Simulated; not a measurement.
The numbers below are computed, except where a source is named.
Removal energies from the copernicium ion Cn5+, [Rn] 5f14 6d(3/2: 4, 5/2: 3), by Delta-SCF beside the eigenvalue of the level emptied. Level of theory: Dirac Kohn-Sham, relativistic LDA (MacDonald-Vosko exchange, VWN5 correlation), spin-unpolarised, spherical densities, finite nucleus; Fermi nuclear charge, rms radius of each element as measured or else 0.836 A^(1/3) + 0.57 fm (a radial shooting solver on a logarithmic mesh with Libxc functionals). Sub-shells are occupied by j as written (lower j first in brackets).

removed from,final configuration,Delta-SCF (eV),-eigenvalue (eV)
6d5/2,"[Rn] 5f14 6d(3/2: 4, 5/2: 2)",70.940,63.995
6d3/2,"[Rn] 5f14 6d(3/2: 3, 5/2: 3)",75.398,68.177
6p3/2,"[Hg] 5f14 6p(1/2: 2, 3/2: 3) 6d(3/2: 4, 5/2: 3)",121.42,113.08
5f7/2,"[Rn] 5f(5/2: 6, 7/2: 7) 6d(3/2: 4, 5/2: 3)",143.16,131.53

Cost: 5 timed runs behind this took 0.28 to 0.29 s of wall time each (median 0.29 s), on one thread (processor not recorded).
